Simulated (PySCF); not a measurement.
A mixed set of molecules. Theory: TDDFT PBE0/def2-SVPD, vertical, gas phase, core orbitals frozen in the response in PySCF 2.14.0, density-fitted response routines. Geometries: GFN2-xTB; one conformer of each isolated species. Triplets are in the Tamm–Dancoff approximation.

Question: Rank by computed lowest singlet excitation energy, highest first.
A. `CC(C)O[SiH2]Cl`
B. `C[Si](C)(C)P[SiH3]`
C. `Cl[C@@H]1[C@H]2[C@H](Cl)[C@H]3[C@@H]1[C@@H]23`
D. `C1=CC2=C(C=N1)SC=C2`
E. `C=CCOCF`

Answer: E (7.14 eV), A (7.00 eV), C (6.78 eV), B (5.97 eV), D (4.65 eV).

```tsv
SMILES	S1 (eV)	HOMO (eV)	gap (eV)	α (au)	f (S1)	T1 (eV)	S1 mainly
C=CCOCF	7.14	-7.84	7.82	56.4	0.113	4.44	H→L (60%)
CC(C)O[SiH2]Cl	7.00	-8.27	8.38	79.0	0.001	6.72	H→L (97%)
Cl[C@@H]1[C@H]2[C@H](Cl)[C@H]3[C@@H]1[C@@H]23	6.78	-7.93	8.10	88.4	0.008	6.33	H→L (95%)
C[Si](C)(C)P[SiH3]	5.97	-6.94	7.19	120.4	0.007	5.33	H→L (77%)
c1cc2ccsc2cn1	4.65	-6.83	5.48	102.0	0.002	3.48	H-1→L (94%)
```

H and L stand for HOMO and LUMO.

Time and hardware: 5 timed runs behind this (TDDFT PBE0/def2-SVPD; inputs of 13 to 19 atoms) took 14 to 90 s of wall time each (median 52 s), on one thread of various Arm Neoverse and Intel Xeon processors (where recorded). Some hosts were shared with other jobs, which can slow a run.
